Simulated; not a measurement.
## Nudged elastic band run: Cl$_{2}$GeH$_{6}$OSi

input.yaml

```yaml
crystal:
  periodic: [false, false, false]
  atoms:
    - { symbol: Ge, position_ang: [-0.116921, 0.568193, -0.329532] }
    - { symbol: H, position_ang: [-0.320282, 0.509718, 1.196142] }
    - { symbol: Cl, position_ang: [1.999937, 0.553071, -0.79595] }
    - { symbol: H, position_ang: [-0.720291, 1.813643, -1.021967] }
    - { symbol: Cl, position_ang: [-1.082194, -1.153531, -1.249605] }
    - { symbol: O, position_ang: [0.886963, -1.980606, 1.422215] }
    - { symbol: Si, position_ang: [0.514451, -3.570934, 0.979052] }
    - { symbol: H, position_ang: [0.907043, -3.743232, -0.454444] }
    - { symbol: H, position_ang: [1.297545, -4.531086, 1.841552] }
    - { symbol: H, position_ang: [-0.94816, -3.886372, 1.150337] }
    - { symbol: H, position_ang: [1.071911, -1.853961, 2.3684] }
basis:
  gaussian: { orbitals: def2-SVP }
hamiltonian:
  xc: pbe
neb:
  order_check: false
  images: 5
  f_tol: 0.05
  max_iterations: 60
  initial_path: linear
  final_atoms:
    - { symbol: Ge, position_ang: [0.04498752, -0.3776941, -0.71047755] }
    - { symbol: H, position_ang: [0.56130525, -0.15960969, 3.62038906] }
    - { symbol: Cl, position_ang: [1.92855422, -0.16912484, -1.75580026] }
    - { symbol: H, position_ang: [-0.41187906, 0.96341695, -0.11213517] }
    - { symbol: Cl, position_ang: [-1.40821867, -1.16180165, -2.11495676] }
    - { symbol: O, position_ang: [0.24416328, -1.54114648, 0.61141788] }
    - { symbol: Si, position_ang: [0.46211938, -3.22446985, 0.63988225] }
    - { symbol: H, position_ang: [1.40848961, -3.65218173, -0.44795699] }
    - { symbol: H, position_ang: [1.0375763, -3.54622175, 1.98670215] }
    - { symbol: H, position_ang: [-0.85555651, -3.92501506, 0.46330247] }
    - { symbol: H, position_ang: [0.4784607, -0.48124881, 2.9258329] }
```

Run as:

```bash
$ dft run input.yaml --threads 4 --pin off --max-ram 5120MiB --backend cpu --events-out ev --progress --plain --runs-dir out
```

Output, in part (warnings, iteration lines, the closing report on the highest movable image, with atoms numbered from 0):

```
NEB end point (image 0): max|allowed force component| = 2.027e-2 eV/Å (the criterion of neb.relax_end_points is 1.000e-2)
NEB end point (image 6): max|allowed force component| = 1.366e-2 eV/Å (the criterion of neb.relax_end_points is 1.000e-2)
NEB iter   1: max|band force component| = 4.742e0 eV/Å  barrier→ = 5.3882 eV  barrier← = 5.6213 eV  Δτ_max = 0.2000 Å  (221 SCF iters)
NEB iter   2: max|band force component| = 4.089e0 eV/Å  barrier→ = 3.8121 eV  barrier← = 4.0452 eV  Δτ_max = 0.2000 Å  (167 SCF iters)
NEB iter   3: max|band force component| = 6.968e0 eV/Å  barrier→ = 2.8998 eV  barrier← = 3.1329 eV  Δτ_max = 0.1017 Å  (168 SCF iters)
NEB iter   4: max|band force component| = 2.002e0 eV/Å  barrier→ = 2.6003 eV  barrier← = 2.8334 eV  Δτ_max = 0.2000 Å  (146 SCF iters)
NEB iter   5: max|band force component| = 1.563e0 eV/Å  barrier→ = 1.7207 eV  barrier← = 1.9539 eV  Δτ_max = 0.2000 Å  (150 SCF iters)
NEB iter   6: max|band force component| = 4.029e0 eV/Å  barrier→ = 1.5871 eV  barrier← = 1.8202 eV  Δτ_max = 0.0998 Å  (155 SCF iters)
NEB iter   7: max|band force component| = 1.998e0 eV/Å  barrier→ = 1.1858 eV  barrier← = 1.4189 eV  Δτ_max = 0.1845 Å  (146 SCF iters)
NEB iter   8: max|band force component| = 1.201e0 eV/Å  barrier→ = 0.8494 eV  barrier← = 1.0825 eV  Δτ_max = 0.0631 Å  (143 SCF iters)
NEB iter   9: max|band force component| = 9.677e-1 eV/Å  barrier→ = 0.8283 eV  barrier← = 1.0615 eV  CI = image 2  Δτ_max = 0.1918 Å  (144 SCF iters)
NEB iter  10: max|band force component| = 2.802e0 eV/Å  barrier→ = 1.4931 eV  barrier← = 1.7262 eV  CI = image 2  Δτ_max = 0.1005 Å  (142 SCF iters)
NEB iter  11: max|band force component| = 2.252e0 eV/Å  barrier→ = 1.4069 eV  barrier← = 1.6400 eV  CI = image 2  Δτ_max = 0.2000 Å  (144 SCF iters)
NEB iter  12: max|band force component| = 1.103e0 eV/Å  barrier→ = 1.5747 eV  barrier← = 1.8078 eV  CI = image 2  Δτ_max = 0.1685 Å  (152 SCF iters)
NEB iter  13: max|band force component| = 5.937e-1 eV/Å  barrier→ = 1.5177 eV  barrier← = 1.7508 eV  CI = image 2  Δτ_max = 0.0889 Å  (145 SCF iters)
NEB iter  14: max|band force component| = 5.355e-1 eV/Å  barrier→ = 1.4956 eV  barrier← = 1.7287 eV  CI = image 2  Δτ_max = 0.1149 Å  (144 SCF iters)
NEB iter  15: max|band force component| = 2.519e-1 eV/Å  barrier→ = 1.4750 eV  barrier← = 1.7081 eV  CI = image 2  Δτ_max = 0.1516 Å  (143 SCF iters)
NEB iter  16: max|band force component| = 2.537e-1 eV/Å  barrier→ = 1.4579 eV  barrier← = 1.6910 eV  CI = image 2  Δτ_max = 0.0773 Å  (144 SCF iters)
NEB iter  17: max|band force component| = 2.611e-1 eV/Å  barrier→ = 1.4458 eV  barrier← = 1.6789 eV  CI = image 2  Δτ_max = 0.0775 Å  (144 SCF iters)
NEB iter  18: max|band force component| = 2.463e-1 eV/Å  barrier→ = 1.4354 eV  barrier← = 1.6686 eV  CI = image 2  Δτ_max = 0.0773 Å  (147 SCF iters)
NEB iter  19: max|band force component| = 2.508e-1 eV/Å  barrier→ = 1.4239 eV  barrier← = 1.6570 eV  CI = image 2  Δτ_max = 0.0774 Å  (145 SCF iters)
NEB iter  20: max|band force component| = 2.267e-1 eV/Å  barrier→ = 1.4156 eV  barrier← = 1.6487 eV  CI = image 2  Δτ_max = 0.0772 Å  (148 SCF iters)
NEB iter  21: max|band force component| = 1.796e-1 eV/Å  barrier→ = 1.4096 eV  barrier← = 1.6427 eV  CI = image 2  Δτ_max = 0.0769 Å  (147 SCF iters)
NEB iter  22: max|band force component| = 1.472e-1 eV/Å  barrier→ = 1.4082 eV  barrier← = 1.6413 eV  CI = image 2  Δτ_max = 0.0640 Å  (150 SCF iters)
NEB iter  23: max|band force component| = 1.487e-1 eV/Å  barrier→ = 1.4059 eV  barrier← = 1.6390 eV  CI = image 2  Δτ_max = 0.0320 Å  (148 SCF iters)
NEB iter  24: max|band force component| = 1.223e-1 eV/Å  barrier→ = 1.4049 eV  barrier← = 1.6380 eV  CI = image 2  Δτ_max = 0.0321 Å  (148 SCF iters)
NEB iter  25: max|band force component| = 9.463e-2 eV/Å  barrier→ = 1.4039 eV  barrier← = 1.6370 eV  CI = image 2  Δτ_max = 0.0321 Å  (148 SCF iters)
NEB iter  26: max|band force component| = 4.691e-2 eV/Å  barrier→ = 1.4029 eV  barrier← = 1.6360 eV  CI = image 2  Δτ_max = 0.0278 Å  (147 SCF iters)
NEB iter  27: max|band force component| = 4.630e-2 eV/Å  barrier→ = 1.4022 eV  barrier← = 1.6353 eV  CI = image 2  Δτ_max = 0.0139 Å  (30 SCF iters)
NEB iter  28: max|band force component| = 4.640e-2 eV/Å  barrier→ = 1.4019 eV  barrier← = 1.6350 eV  CI = image 2  Δτ_max = 0.0000 Å  (173 SCF iters)
Total energy: -91542.73493016 eV, -3364.1334587890 hartree
Atom 0 at     0.169096    -0.109453    -0.062893 Å, force     0.001539     0.017122    -0.012269 eV/Å
Atom 1 at     0.936835     0.258930     1.553177 Å, force     0.000455     0.007122    -0.010547 eV/Å
Atom 2 at     1.783665     0.936684    -1.082533 Å, force    -0.001638    -0.005494     0.004820 eV/Å
Atom 3 at    -1.105949     0.702687     0.262956 Å, force     0.000928     0.003997     0.003493 eV/Å
Atom 4 at    -0.568923    -1.397451    -1.733166 Å, force    -0.000748    -0.003514     0.002136 eV/Å
Atom 5 at     0.525870    -1.728236     0.997102 Å, force    -0.008257    -0.029267     0.041454 eV/Å
Atom 6 at     0.258241    -3.434451     0.874045 Å, force     0.006627     0.034326    -0.002179 eV/Å
Atom 7 at     1.051127    -3.994323    -0.263874 Å, force     0.005625     0.001224    -0.003683 eV/Å
Atom 8 at     0.754895    -3.975394     2.182275 Å, force     0.000256    -0.003078    -0.000753 eV/Å
Atom 9 at    -1.205838    -3.705717     0.717076 Å, force     0.000399    -0.000553    -0.001852 eV/Å
Atom 10 at     0.890982    -0.828372     1.662035 Å, force    -0.005188    -0.021884    -0.020620 eV/Å
Dipole moment:    -0.105703    -0.274068     0.502781 e Å
```

The run converged. The band force fell under the threshold earlier too, but the program's further tests of the path sent the band on. Neighbouring images differ by up to 1.4 eV, so the band resolves the path poorly. Another band between the same ends (5 images) ends at a top of the same energy, where a vibrational analysis finds 1 clearly imaginary mode. The orbitals stay closed-shell, which can raise the energy where a bond breaks towards radicals; this wasn't checked here.

Final band (atoms are numbered from 1 in the order of the input):

```
image  path coordinate (Å)  energy (kcal/mol)  Ge1–H2 (Å)  O6–H11 (Å)  Ge1–O6 (Å)
    0                 0.00                0.0        1.54        0.97        3.25
    1                 1.89                3.5        1.54        0.97        3.09
    2                 3.78               32.3        1.83        1.18        1.97
    3                 4.89                0.1        2.71        2.00        1.78
    4                 5.99               -4.8        3.55        2.57        1.77
    5                 7.09               -5.2        3.98        2.60        1.77
    6                 8.20               -5.4        4.37        2.56        1.77
```

Time of the run: 2.3 min on 4 threads of Intel(R) Xeon(R) Platinum 8488C (Sapphire Rapids), with other jobs on the host, peak memory 0.22 GiB.
